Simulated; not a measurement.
Species: Og. Configuration: [Rn] 5f14 6d10 7s2 7p6 (a chosen configuration; the ground configuration is not known).

Method: scalar-relativistic Kohn-Sham, LDA (Slater exchange, Perdew-Wang correlation), spin-polarised, spherical densities, point nucleus; hard spherical wall at 2 bohr; computed with a radial shooting solver on a logarithmic mesh with Libxc functionals.

Energy parts (Ry):
total: -108862.3316
kinetic: 158450.9038
electron-nucleus: -304321.1544
Hartree: 38491.2260
exchange-correlation: -1483.3070

Orbitals (lengths in bohr, moments of r in powers of bohr; r(max) is where P^2 peaks):
| orbital | occ. | eigenvalue (Ry) | r(max) | <r^4> | <r> |
|---|---|---|---|---|---|
| 1s | 2 | -16593.81 | 0.004355 | 4.160e-08 | 0.008649 |
| 2s | 2 | -3474.370 | 0.03022 | 4.856e-06 | 0.03657 |
| 2p | 6 | -2455.229 | 0.02962 | 7.062e-06 | 0.03878 |
| 3s | 2 | -937.3875 | 0.08903 | 0.0001777 | 0.09665 |
| 3p | 6 | -668.5428 | 0.1007 | 0.0003040 | 0.1093 |
| 3d | 10 | -531.5000 | 0.08397 | 0.0002509 | 0.1016 |
| 4s | 2 | -270.8457 | 0.1984 | 0.003314 | 0.2065 |
| 4p | 6 | -184.5128 | 0.2293 | 0.006057 | 0.2389 |
| 4d | 10 | -132.5780 | 0.2327 | 0.007419 | 0.2473 |
| 4f | 14 | -86.52703 | 0.1950 | 0.006527 | 0.2334 |
| 5s | 2 | -70.08562 | 0.3932 | 0.04618 | 0.4041 |
| 5p | 6 | -41.09170 | 0.4629 | 0.09372 | 0.4800 |
| 5d | 10 | -21.86626 | 0.5084 | 0.1586 | 0.5399 |
| 6s | 2 | -10.49826 | 0.7693 | 0.7438 | 0.8132 |
| 5f | 14 | -4.69852 | 0.5511 | 0.3325 | 0.6271 |
| 6p | 6 | -2.56542 | 0.9597 | 1.660 | 1.011 |
| 6d | 10 | 3.09139 | 1.163 | 2.648 | 1.157 |
| 7s | 2 | 5.12478 | 1.416 | 3.854 | 1.271 |
| 6f | 0 | 8.73478 | 1.357 | 3.550 | 1.247 |
| 7p | 6 | 10.36866 | 1.534 | 4.143 | 1.258 |
| 7d | 0 | 16.02792 | 1.601 | 4.002 | 1.214 |

The highest occupied level is 7p at 141.07 eV. The configuration is held as typed, so some empty levels lie below it. The pressure on the wall is 48500 GPa. Summed over all electrons, <r^2> = 50.88 bohr^2, which gives a Langevin (diamagnetic) susceptibility term of -40.3 x 10^-6 cm^3/mol. The density falls to 0.001 e/bohr^3 at r = 1.98 bohr.

Timing: the run behind this needed 0.54 s (wall time) on one thread (processor not recorded).
